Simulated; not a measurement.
The numbers below are computed, except where a source is named.
Problem. All-electron atom: neutral radon in [Rn]. Level of theory: non-relativistic Kohn-Sham, r2SCAN, spin-polarised, spherical densities, point nucleus; meta-GGA in the generalised Kohn-Sham scheme; relativity is left out, which matters for an element this heavy (a radial shooting solver on a logarithmic mesh with Libxc functionals). Some entries of the table are withheld. Estimate them.

| orbital | occ. | eigenvalue (eV) | r(max) (bohr) |
|---|---|---|---|
| 1s | 2 | (1) | 0.01168 |
| 2s | 2 | -14926.15 | 0.06329 |
| 2p | 6 | -14395.87 | 0.04906 |
| 3s | 2 | -3652.216 | 0.1718 |
| 3p | 6 | -3397.596 | 0.1613 |
| 3d | 10 | -2922.949 | 0.1263 |
| 4s | 2 | -863.6453 | 0.3783 |
| 4p | 6 | -748.6267 | 0.3761 |
| 4d | 10 | -535.8478 | 0.3657 |
| 4f | 14 | -245.6931 | 0.3178 |
| 5s | 2 | -164.1811 | 0.8045 |
| 5p | 6 | -122.8398 | (2) |
| 5d | 10 | -53.0749 | (3) |
| 6s | 2 | -17.4392 | 1.868 |
| 6p | 6 | -8.1482 | 2.133 |

Solution. 
(1) 1s eigenvalue (eV): -87354.52
(2) 5p r(max) (bohr): 0.8375
(3) 5d r(max) (bohr): 0.9297

The calculation behind this took 0.37 s on one thread (processor not recorded).
